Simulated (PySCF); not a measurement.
Start geometry of `C1=C(C(=C(F)F)F)C=CC1=C` from GFN2-xTB (Å):
```
atom  x, y, z in Å
C1    -2.9636   -0.5227    0.2411
C2    -1.7180   -0.1350    0.0459
C3    -1.2498    1.0735   -0.6326
C4     0.1448    1.0746   -0.6068
C5     0.5629   -0.1460    0.0747
C6     1.9297   -0.5160    0.3175
F7     2.1204   -1.6899    0.9792
C8     3.0619    0.1397   -0.0366
F9     3.0703    1.2967   -0.6616
F10    4.2776   -0.2841    0.2301
C11   -0.5328   -0.8558    0.4804
H12   -3.2315   -1.4098    0.7553
H13   -3.8304    0.1185   -0.1255
H14   -1.8909    1.8226   -1.0438
H15    0.7631    1.8051   -1.0119
H16   -0.5329   -1.7736    1.0055
```

What comes out of this run: PBE0-D3(BJ)/def2-SVP geometry optimisation, gas phase in PySCF 2.14.0?

```
atom  x, y, z in Å
C1    -2.9626   -0.6423    0.2462
C2    -1.7007   -0.2197    0.0418
C3    -1.2890    0.9833   -0.6953
C4     0.0602    1.0555   -0.6695
C5     0.5797   -0.1020    0.0868
C6     1.9608   -0.4130    0.3599
F7     2.1831   -1.5275    1.0639
C8     3.0477    0.2898    0.0015
F9     3.0118    1.4014   -0.6919
F10    4.2679   -0.0618    0.3047
C11   -0.4735   -0.8602    0.5087
H12   -3.1712   -1.5541    0.8118
H13   -3.8167   -0.0850   -0.1469
H14   -1.9744    1.6842   -1.1707
H15    0.6789    1.8280   -1.1223
H16   -0.4210   -1.7805    1.0871
```

The energy falls by 0.246 eV over 13 energy and gradient evaluations, the largest force component goes from 0.0742 to 2.5e-04 Eh/bohr, and the atoms move by 0.027 Å rms after alignment. The bond that changes most is C4–H15 (alkene CH carbon to vinylic hydrogen), which lengthens by 0.049 Å. Bonds longer at the end by more than 0.005 Å: 9 of 16; shorter: 5. Among the angles that change most is C4–C5–C6, from 124.5° to 127.1°. Rotational constants go from 2701, 631.4, 511.8 to 2711, 631.9, 512.5 MHz. The orientation of the end geometry is arbitrary; only internal coordinates are fixed.

The run used 179 basis functions and 93 SCF cycles in all.

Whether it is a minimum is left open (no frequencies). One conformer, not necessarily the lowest.

The PBE0-D3(BJ)/def2-SVP geometry optimisation behind this (16 atoms in its input) took 6.2 min of wall time on one thread of Arm Neoverse N1, with a peak memory of 0.74 GiB. The host was shared with other jobs, which can slow a run.
